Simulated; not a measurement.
Reaction (redistribution): `C[SiH2][O][ZnH]` + `BCCB` → `BC[CH2][ZnH]` + `BO[SiH2]C`

Computed with an electronic-structure code on PBE0-D4/def2-TZVP structures; ΔE is electronic, products minus reactants. CCSD(T)/CBS adds triple-zeta CCSD(T) − MP2 to the extrapolated MP2 energy (def2 sets, frozen cores). DFT in def2-TZVPP. B3LYP here is the variant with VWN-RPA as its local correlation; programs differ in this. Scalar relativity is left out up to krypton. Each species was taken in one conformer, which may not be the lowest.

```tsv
level	ΔE (kJ/mol)
PBE-D4	-13.3
B3LYP	-38.5
```

What does CCSD(T)/CBS give? (Best estimate.)

Computed: -18.9 kJ/mol. The listed levels differ from it by 5.6, -19.6 kJ/mol.

Largest T1 diagnostic among the species: 0.015.

In def2-TZVPP, CCSD(T) changes the Hartree–Fock value by +40.2 kJ/mol (the triples alone add +6.2 kJ/mol) and MP2 by +50.8 kJ/mol.

Wall-clock times of runs on species here: CCSD(T)/def2-TZVPP single point (2 runs), 98 s to 7.6 min each. They ran on 2 threads of AMD EPYC 9R45 or Arm Neoverse V1. Shared hosts; development build.
